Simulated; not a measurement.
Correlation energies from several functionals, in hartree. Species: Ra70+ [Ar]; Rf3+ [Rn] 5f14 7s1; Au [Xe] 4f14 5d10 6s1. Method: non-relativistic Kohn-Sham, exchange-only B88, spin-polarised, spherical densities, point nucleus; computed with a radial shooting solver on a logarithmic mesh with Libxc functionals. Every spin shell is full or empty, so the densities are truly spherical. Functionals are evaluated on that one density, not self-consistently.

| functional | Ra70+ | Rf3+ | Au |
|---|---|---|---|
| PW92 | -2.4483 | -11.072 | -8.2017 |
| VWN5 | -2.4552 | -11.115 | -8.2353 |
| PZ | -2.4587 | -11.086 | -8.2077 |
| PBE | -0.90889 | -6.6642 | -4.8297 |
| PBEsol | -1.0730 | -7.4137 | -5.4064 |
| LYP | -0.96074 | -5.6721 | -4.2820 |
| P86 | -1.5454 | -7.4543 | -5.4263 |
| PW91 | -1.1022 | -7.1299 | -5.1797 |
| AM05 | -2.2424 | -10.495 | -7.7266 |
| OP (B88) | -0.97184 | -5.5961 | -4.1959 |
| revTPSS | -0.92264 | -6.7032 | -4.8680 |
| SCAN | -0.91851 | -6.7314 | -4.8724 |
| r2SCAN | -0.92649 | -6.7328 | -4.8863 |
| B95 | -1.4978 | -8.3668 | -5.9782 |
| Tao-Mo | -0.86001 | -6.5475 | -4.7209 |

Run times: 3 timed runs behind this took 0.09 to 0.3 s of wall time each, on one thread (processor not recorded).
